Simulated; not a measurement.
# Match the barriers

Saddle point of C2H7BClN, singlet (C₂H₇BClN ([CH3][NH][B]([CH3])[Cl]) → CH₂BCl ([CH2][B][Cl]) + CH₅N ([CH3][NH2]) (still joined by a long B–N bond); bonds formed: N2–H5; bonds broken: C4–H5; bonds weakened to dative contacts: B1–N2), PBE0-D4/def2-TZVP structure:

```csv
atom,x (Å),y (Å),z (Å)
B1,-0.3832,0.9500,0.3656
N2,0.7493,-0.0774,0.1734
C3,0.5142,-1.4993,0.3877
C4,-1.0482,1.1195,-0.9207
H5,0.3896,0.6375,-0.8857
Cl6,-0.3825,1.9708,1.8101
H7,1.6284,0.2350,0.5644
H8,0.3375,-1.7237,1.4453
H9,1.3655,-2.0855,0.0379
H10,-0.3665,-1.8039,-0.1779
H11,-1.6413,1.9885,-1.1822
H12,-1.1627,0.2886,-1.6178
```

Program: an electronic-structure code. Basis: def2-TZVPP, with def2-QZVPP for the basis limit. Cores are frozen in the correlated methods. Extrapolation: Hartree–Fock as exp(−7.88 √X), correlation as X^−2.97. Four methods, as single points on the PBE0-D4 structures, gave these electronic barriers from the start structure: 68.33, 76.39, 84.40, 93.98 kcal/mol.

Task: The methods were, in alphabetical order, BHLYP-D4, HF, PBE0-D4, SPW92. Which gave which? (A judgement: the text doesn't fix the answer.)

Result: Computed: SPW92 68.33; PBE0-D4 76.39; BHLYP-D4 84.40; HF 93.98 kcal/mol. For comparison, CCSD(T) at an estimated basis limit (MP2 extrapolated from triple and quadruple zeta, plus CCSD(T) − MP2 in triple zeta) gives 79.29 kcal/mol.

No T1 diagnostic of these runs exceeds 0.012.

Labels in which every atom is bracketed show which atoms are joined, not bond orders.

For scale, one of the runs: CCSD(T)/def2-TZVPP, 264 basis functions, launched by `dft run in.yaml --threads 8 --pin off --events-out ev --progress --plain --max-ram 19148MiB`. Hardware: 8 CPU threads of an Intel Xeon 6975P-C, shared host. Wall time 26 s; peak host memory 7.1 GiB.
